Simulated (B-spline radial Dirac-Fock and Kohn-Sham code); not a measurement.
# Auger decay of the M5 hole in Lr

System: the free lawrencium atom, configuration 1s2 2s2 2p6 3s2 3p6 3d10 4s2 4p6 4d10 4f14 5s2 5p6 5d10 5f14 6s2 6p6 7s2 7p1.

The run's input, task.json:

```json
{"items": [{
  "Z": 103,
  "q": 0,
  "cfg": [[1, 0, 2], [2, 0, 2], [2, 1, 6], [3, 0, 2], [3, 1, 6], [3, 2, 10], [4, 0, 2], [4, 1, 6], [4, 2, 10], [4, 3, 14], [5, 0, 2], [5, 1, 6], [5, 2, 10], [5, 3, 14], [6, 0, 2], [6, 1, 6], [7, 0, 2], [7, 1, 1]],
  "A": 266,
  "rrms": 5.9465,
  "do": ["binding", "quiet", "decay"],
  "holes": ["K", "L1", "L2", "L3", "M1", "M2", "M3", "M4", "M5", "N1", "N2", "N3", "N4", "N5", "N6", "N7"]
}]}
```

Run with: `python xray_run.py task.json out`

The computed values come from an atomic code on a B-spline grid: independent-particle radiative and Coulomb Auger rates from relativistic LDA hole-state orbitals, with Dirac-Fock energies. Kinetic energies are configuration averages from the vacuum level; the two-hole energies are estimated from single-hole states.

```tsv
transition	kinetic energy (eV)	width (meV)	share (%)
M5-N1N5	1532.1	140	3.0
M5-N2N5	1742.6	139	2.9
M5-N1N7	1987.4	88.1	1.9
M5-N3N5	2195.7	190	4.0
M5-N2N7	2198.9	64.4	1.4
M5-N4N5	2521.9	278	5.9
M5-N5N5	2601.2	301	6.4
M5-N4N7	2979.0	173	3.7
M5-N5N6	3036.2	272	5.8
M5-N5N7	3060.5	442	9.4
M5-N5O2	3301.3	34.9	0.7
M5-N5O3	3420.4	48.6	1.0
M5-N6N7	3492.3	805	17.1
M5-N4O5	3494.6	38.8	0.8
M5-N7N7	3515.3	546	11.6
M5-N5O4	3554.6	58.9	1.2
M5-N5O5	3573.0	106	2.2
M5-N5O6	3725.9	34.6	0.7
M5-N5O7	3728.8	52.6	1.1
M5-N6O5	4009.5	35.5	0.8
M5-N7O5	4031.1	72.0	1.5
M5-N6O7	4165.7	73.3	1.6
M5-N7O6	4184.2	93.0	2.0
M5-N7O7	4187.3	113	2.4
```

The listed channels hold 89 % of the non-radiative rate. Summed by principal shells, of 4.72 eV in all: MNN 76.3 %, MNO 21.4 %, MOO 1.5 %, MNP 0.7 %.
